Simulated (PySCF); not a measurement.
Match each property card to its molecule.

Structures:
1. `CC[C@@H]1OC(=O)O[C@@H]1F`
2. `C=C(C)C(F)=C(F)F`
3. `c1c(OC=O)n([SiH3])cn1`
4. `C=CCC1=[O+][BH2-]OC=C1`

Card P (geometry PBE0-D3(BJ)/def2-SVP):
* Rotational constants A, B, C: 2.117, 1.459, 0.879 GHz
* Static isotropic polarisability (CAM-B3LYP/def2-SVPD): 91.5 au
* Isotropic shieldings of nuclei other than C and H, by class (GIAO KT3/pcSseg-1): -16 (1 N), 96 (1 N), -60 (1 O), 94 (1 O), 424 (1 Si) ppm
* Lowest singlet excitation (TDDFT CAM-B3LYP/def2-SVPD): 5.22 eV (238 nm, f = 0.181)
* Lowest triplet excitation (Tamm–Dancoff) (TDA CAM-B3LYP/def2-SVPD): 3.97 eV
* 13C chemical shifts (computed TMS as zero) by class (GIAO KT3/pcSseg-1): 146.6 (1 C), 138.1 (1 C), 130.8 (1 C), 113.1 (1 C) ppm

Card Q (geometry PBE0-D3(BJ)/def2-SVP):
- Rotational constants A, B, C: 4.197, 0.967, 0.821 GHz
- Static isotropic polarisability (PBE0/def2-SVPD): 94.8 au
- Isotropic shieldings of nuclei other than C and H, by class (GIAO PBE0/pcSseg-1): 101 (1 B), 44 (1 O), 53 (1 O) ppm
- Lowest singlet excitation (TDDFT PBE0/def2-SVPD): 3.66 eV (339 nm, f = 0.032)
- Vertical ionisation energy (ΔSCF PBE0/def2-SVPD): 8.95 eV
- Dipole moment (PBE0/def2-SVPD): 5.01 D

Card R (geometry GFN2-xTB):
- Rotational constants A, B, C: 2.450, 1.409, 0.984 GHz
- Static isotropic polarisability (PBE0/def2-SVPD): 68.2 au
- Strongest line among the 6 lowest singlet transitions (TDDFT PBE0/def2-SVPD): S4 at 8.68 eV (143 nm, f = 0.130)
- HOMO energy (PBE0/def2-SVPD): -9.09 eV
- 13C chemical shifts (computed TMS as zero) by class (GIAO PBE0/pcSseg-1): 156.5 (1 C), 111.1 (1 C), 85.7 (1 C), 27.6 (1 C), 13.5 (1 C) ppm
- Dipole moment (PBE0/def2-SVPD): 5.01 D

Card S (geometry GFN2-xTB):
* Rotational constants A, B, C: 3.077, 1.692, 1.099 GHz
* Static isotropic polarisability (PBE0/def2-SVPD): 66.5 au
* Isotropic shieldings of nuclei other than C and H, by class (GIAO PBE0/pcSseg-1): 270 (1 F), 284 (1 F), 364 (1 F) ppm
* HOMO energy (PBE0/def2-SVPD): -6.97 eV
* Point group: Cs
* Dipole moment (PBE0/def2-SVPD): 1.94 D
* Lowest singlet excitation (TDDFT PBE0/def2-SVPD): 5.83 eV (213 nm, f = 0.574)

Species are written as SMILES; each is one conformer at its optimised geometry, gas phase, non-relativistic unless stated. Electronic properties by PySCF. NMR classes are plain means over equivalent atoms (diastereotopic ones count apart unless rotation or inversion swaps them), as if these changed places fast.

Problem. Which card belongs to which structure?

Solution. P = 3, Q = 4, R = 1, S = 2. What ties each card to its structure:
- 1 (card R), C5H7FO3, monoisotopic mass 134.0 u, 9 heavy atoms: 5 C in 5 classes; the least shielded carbon (156.5 ppm) is a carbonate carbon; an asymmetric top with C = 0.984 GHz; polarisability 68.2 au for 70 electrons; dipole 5.01 D.
- 2 (card S), C5H5F3, monoisotopic mass 122.0 u, 8 heavy atoms: point group Cs; an asymmetric top with C = 1.099 GHz, the highest such constant on the cards; polarisability 66.5 au for 62 electrons; dipole 1.94 D.
- 3 (card P), C4H6N2O2Si, monoisotopic mass 142.0 u, 9 heavy atoms: 4 C in 4 classes; the least shielded carbon (146.6 ppm) is an ester carbonyl carbon; an asymmetric top with C = 0.879 GHz; polarisability 91.5 au for 74 electrons.
- 4 (card Q), C6H9BO2, monoisotopic mass 124.1 u, 9 heavy atoms: an asymmetric top with C = 0.821 GHz, the lowest such constant on the cards; polarisability 94.8 au for 66 electrons; dipole 5.01 D.

Wall time of the runs: PBE0/pcSseg-1 NMR shielding (3 runs, 13 to 18 atoms), 9.7 s to 2.2 min each; TDDFT PBE0/def2-SVPD (3 runs, 13 to 18 atoms), 15 s to 12 min each; KT3/pcSseg-1 NMR shielding (15 atoms), 68 s; TDDFT CAM-B3LYP/def2-SVPD (15 atoms), 5.7 min; PBE0-D3(BJ)/def2-SVP geometry optimisation (2 runs, 15 to 18 atoms), 4.6 to 13 min each. They ran on one thread of various AMD EPYC, Arm Neoverse and Intel Xeon processors. This isn't a like-for-like benchmark. The hosts were shared with other jobs.
